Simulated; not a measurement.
Results of a calculation; reference values are marked as such.
Ionisation of the actinium ion Ac+, [Rn] 7s2, to Ac2+, [Rn] 7s1, under several functionals. Dirac Kohn-Sham, spin-unpolarised, spherical densities, point nucleus; a radial shooting solver on a logarithmic mesh with Libxc functionals.

[
 {"functional": "BP86", "E(Ac+) (hartree)": "-25788.5732", "Exc (hartree)": "-453.0474", "IE (eV)": "12.110", "-e(HOMO) (eV)": "9.425", "<r> HOMO (bohr)": "3.924", "IE error (eV)": "+0.360"},
 {"functional": "AM05", "E(Ac+) (hartree)": "-25773.3081", "Exc (hartree)": "-437.6537", "IE (eV)": "11.892", "-e(HOMO) (eV)": "9.229", "<r> HOMO (bohr)": "3.929", "IE error (eV)": "+0.142"},
 {"functional": "OLYP", "E(Ac+) (hartree)": "-25794.3669", "Exc (hartree)": "-459.0566", "IE (eV)": "11.540", "-e(HOMO) (eV)": "8.911", "<r> HOMO (bohr)": "3.970", "IE error (eV)": "-0.210"},
 {"functional": "PW91", "E(Ac+) (hartree)": "-25788.0675", "Exc (hartree)": "-452.5413", "IE (eV)": "11.963", "-e(HOMO) (eV)": "9.308", "<r> HOMO (bohr)": "3.934", "IE error (eV)": "+0.213"},
 {"functional": "B86b exchange with PBE correlation", "E(Ac+) (hartree)": "-25787.5575", "Exc (hartree)": "-452.0233", "IE (eV)": "11.946", "-e(HOMO) (eV)": "9.283", "<r> HOMO (bohr)": "3.936", "IE error (eV)": "+0.196"},
 {"functional": "exchange-only B88", "E(Ac+) (hartree)": "-25782.3381", "Exc (hartree)": "-446.7613", "IE (eV)": "11.256", "-e(HOMO) (eV)": "8.562", "<r> HOMO (bohr)": "3.999", "IE error (eV)": "-0.494"},
 {"functional": "XLYP", "E(Ac+) (hartree)": "-25788.4134", "Exc (hartree)": "-452.8805", "IE (eV)": "11.881", "-e(HOMO) (eV)": "9.144", "<r> HOMO (bohr)": "3.950", "IE error (eV)": "+0.131"}
]

NIST Atomic Spectra Database: 11.75 eV (semi-empirical). Closest: XLYP. The Delta-SCF values span 0.85 eV, the total energies 21.06 hartree. The highest occupied level is 7s1/2. Spin polarisation and multiplet splitting are left out, so open shells lie too high by an amount that depends on their filling.

Beside tabulated values, note that spin-unpolarised runs miss the spin-polarisation part of the exchange energy of open shells.

Timing: 14 timed runs behind this needed 0.27 to 0.29 s of wall time each (median 0.29 s), on one thread (processor not recorded).
